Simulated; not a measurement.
All-electron atom: the neptunium ion Np4+ in [Hg] 5f3 6p5 6f1 (not the ground configuration).

Calculated with a radial shooting solver on a logarithmic mesh with Libxc functionals: Dirac Kohn-Sham, BLYP, spin-unpolarised, spherical densities, finite nucleus; open shells are shared between the two j in proportion to 2j + 1; Fermi nuclear charge, rms radius 5.7436 fm.

Energy parts (hartree):
total: -28857.0181
kinetic: 35495.8479
electron-nucleus: -74460.1290
Hartree: 10595.0527
exchange-correlation: -487.7897

Orbitals (lengths in bohr, moments of r in powers of bohr; <r^-3> diverges for s and p1/2; r(max) is where P^2 peaks):
\begin{tabular}{lrrrrr}
orbital & occ. & eigenvalue (hartree) & r(max) & <r^-3> & <r> \\ \hline
1s1/2 & 2 & -4365.486 & 0.007972 & - & 0.01344 \\
2s1/2 & 2 & -820.1448 & 0.04778 & - & 0.05562 \\
2p1/2 & 2 & -792.1017 & 0.03397 & - & 0.04494 \\
2p3/2 & 4 & -643.6501 & 0.04303 & 36760 & 0.05530 \\
3s1/2 & 2 & -209.0598 & 0.1349 & - & 0.1448 \\
3p1/2 & 2 & -196.0984 & 0.1247 & - & 0.1359 \\
3p3/2 & 4 & -161.7988 & 0.1427 & 9160 & 0.1545 \\
3d3/2 & 4 & -141.0095 & 0.1096 & 1632 & 0.1332 \\
3d5/2 & 6 & -134.0892 & 0.1144 & 1248 & 0.1387 \\
4s1/2 & 2 & -54.88350 & 0.3000 & - & 0.3146 \\
4p1/2 & 2 & -48.98501 & 0.2957 & - & 0.3126 \\
4p3/2 & 4 & -39.99204 & 0.3305 & 2430 & 0.3493 \\
4d3/2 & 4 & -30.53060 & 0.3181 & 407.1 & 0.3456 \\
4d5/2 & 6 & -28.88148 & 0.3280 & 302.8 & 0.3566 \\
4f5/2 & 6 & -16.44055 & 0.2783 & 75.24 & 0.3448 \\
4f7/2 & 8 & -16.00667 & 0.2826 & 70.32 & 0.3502 \\
5s1/2 & 2 & -13.57656 & 0.6216 & - & 0.6532 \\
5p1/2 & 2 & -11.25839 & 0.6386 & - & 0.6782 \\
5p3/2 & 4 & -9.09287 & 0.7104 & 583.4 & 0.7568 \\
5d3/2 & 4 & -5.67441 & 0.7653 & 81.53 & 0.8427 \\
5d5/2 & 6 & -5.34989 & 0.7886 & 59.85 & 0.8699 \\
5f5/2 & 1.28571 & -1.74811 & 0.9894 & 7.655 & 1.237 \\
5f7/2 & 1.71429 & -1.70599 & 1.007 & 7.044 & 1.261 \\
6s1/2 & 2 & -3.38126 & 1.305 & - & 1.401 \\
6p1/2 & 1.66667 & -2.66948 & 1.409 & - & 1.535 \\
6p3/2 & 3.33333 & -2.26138 & 1.581 & 108.5 & 1.723 \\
6f5/2 & 0.428571 & -0.65856 & 3.458 & 0.8633 & 3.797 \\
6f7/2 & 0.571429 & -0.65374 & 3.499 & 0.8214 & 3.832 \\
\end{tabular}

The highest occupied level is 6f7/2 at -17.789 eV. The density falls to 0.001 e/bohr^3 at r = 4.48 bohr.

Run time: the calculation behind this took 0.32 s of wall time on one thread (processor not recorded).
